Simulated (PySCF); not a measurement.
# At: ionisation energy

At [Xe] 4f14 5d10 6s2 6p5 (2P) → At+ [Xe] 4f14 5d10 6s2 6p4 (3P), as a difference of total energies. Computed with PySCF 2.14 in def2-SVP with the def2 core potential (60 electrons), with a scalar-relativistic core potential. Correlated levels: valence: 5s2 5p6 5d10 frozen. The calculations carry no spin-orbit coupling.

```tsv
method	ionisation energy (eV)	difference from reference (eV)
UHF	9.025	-0.293
BP86	10.132	+0.814
MN15	9.891	+0.573
MP2 (valence)	9.522	+0.204
SCS-MP2 (valence)	9.504	+0.186
CCSD (valence)	9.526	+0.208
CCSD(T) (valence)	9.529	+0.211
```

Reference: 9.318 eV (measured; NIST Atomic Spectra Database, ionization energies).

Spin-orbit coupling is strong in these open shells (close to jj coupling). The scalar numbers leave it out and a first-order estimate fails, so it can dominate the gap to the real levels.

Errors of the correlated levels include the incompleteness of this basis and the frozen core.
